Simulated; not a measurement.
Task: All-electron atom: Db in [Rn] 5f14 6d3 7s2 (the NIST ground configuration). Method: scalar-relativistic Kohn-Sham, Slater X-alpha with alpha = 0.667, spin-polarised, spherical densities, finite nucleus; open shells are filled with parallel spins first (spin-orbit coupling, left out, can overturn this in heavy ions); Fermi nuclear charge, rms radius 5.96 fm (estimated from 0.836 A^(1/3) + 0.57 fm); computed with a radial shooting solver on a logarithmic mesh with Libxc functionals. Some entries of the table are withheld. Estimate them.

orbital  occ.  eigenvalue (hartree)  <r^2> (bohr^2)  r(max) (bohr)
1s down     1             -5935.402       0.0001758       0.006220
1s up       1             -5935.402       0.0001758       0.006220
2s up       1             -1171.378        0.002578        0.03883
2s down     1             -1171.377        0.002578        0.03883
2p up       3             -918.5695        0.002516        0.03477
2p down     3             -918.5680        0.002516        0.03477
3s up       1             -307.8209         0.01662         0.1112
3s down     1             -307.8205         0.01662         0.1112
3p up       3             -239.6306         0.01902         0.1176
3p down     3             -239.6302         0.01902         0.1176
3d up       5             -192.2566         0.01607        0.09688
3d down     5             -192.2557         0.01607        0.09689
4s up       1             -84.32048         0.07478         0.2464
4s down     1             -84.31933         0.07478         0.2464
4p up       3             -62.18024         0.09138         0.2704
4p down     3             -62.17909         0.09138         0.2704
4d up       5             -44.13870         0.09853         0.2729
4d down     5             -44.13736         0.09853         0.2729
4f up       7             -26.48125         0.09112         0.2314
4f down     7             -26.48008         0.09111         0.2314
5s up       1             -20.18489          0.2967         0.4959
5s down     1             -20.18248          0.2968         0.4959
5p up       3             -12.94350          0.3898         0.5603
5p down     3             -12.94138          0.3898         0.5603
5d up       5              -6.59693          0.5169         0.6209
5d down     5              -6.59428          0.5164         0.6209
6s up       1              -3.04443           1.383          1.022
6s down     1              -3.02307           1.371          1.020
6p up       3              -1.33326           2.279          1.253
6p down     3              -1.28944           2.235          1.246
5f up       7              -0.81414          0.9813         0.7228
5f down     7              -0.80248          0.9623         0.7222
7s up       1              -0.23104           10.93          2.625
7s down     1              -0.16541           12.29          2.672
6d up       3              -0.10239             (1)            (2)
6d down     0              -0.03581             (3)            (4)

Result: 
(1) 6d up <r^2> (bohr^2): 7.964
(2) 6d up r(max) (bohr): 1.856
(3) 6d down <r^2> (bohr^2): 10.06
(4) 6d down r(max) (bohr): 1.830

Cost: the run behind this needed 0.41 s of wall time on one thread (processor not recorded).
